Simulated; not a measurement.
Results of a calculation; reference values are marked as such.
All-electron atom: Fm46+ in [Kr] 4d10 4f8 (the NIST ground configuration). Level of theory: scalar-relativistic Kohn-Sham, PBEsol, spin-polarised, spherical densities, finite nucleus; open shells are filled with parallel spins first (spin-orbit coupling, left out, can overturn this in heavy ions); Fermi nuclear charge, rms radius 5.89 fm (estimated from 0.836 A^(1/3) + 0.57 fm) (a radial shooting solver on a logarithmic mesh with Libxc functionals).

Normalised radial functions P(r) = r R(r), r in bohr:

r          4s down  4d down
0.0006368   0.3048   0.0000
0.0008095   0.3521   0.0001
0.001029    0.4037   0.0001
0.001308    0.4587   0.0002
0.001663    0.5152   0.0004
0.002114    0.5700   0.0007
0.002688    0.6181   0.0013
0.003417    0.6520   0.0024
0.004343    0.6616   0.0045
0.005521    0.6338   0.0083
0.007019    0.5535   0.0153
0.008923    0.4055   0.0281
0.01134     0.1803   0.0508
0.01442    -0.1184   0.0902
0.01833    -0.4609   0.1564
0.02312    -0.7708   0.2586
0.02939    -0.9645   0.4176
0.03736    -0.9006   0.6386
0.0475     -0.4846   0.9085
0.06038     0.2452   1.1713
0.07676     1.0284   1.3112
0.09758     1.4076   1.1652
0.124       0.9709   0.6000
0.1577     -0.2563  -0.3509
0.2005     -1.6308  -1.3861
0.2548     -2.2969  -2.0329
0.324      -1.9466  -1.9767
0.4118     -1.0774  -1.3530
0.5236     -0.3786  -0.6342
0.6656     -0.0780  -0.1897
0.8461     -0.0083  -0.0324

4s down: eigenvalue -3685.7 eV, 3 radial nodes at r = 0.0132, 0.0561, 0.151 bohr, <r> = 0.271 bohr, 90 % of the charge inside 0.386 bohr. 4d down: eigenvalue -2750.4 eV, 1 radial node at r = 0.145 bohr, <r> = 0.296 bohr, 90 % of the charge inside 0.432 bohr.

Timing: the calculation behind this needed 0.22 s of wall time on one thread (processor not recorded).
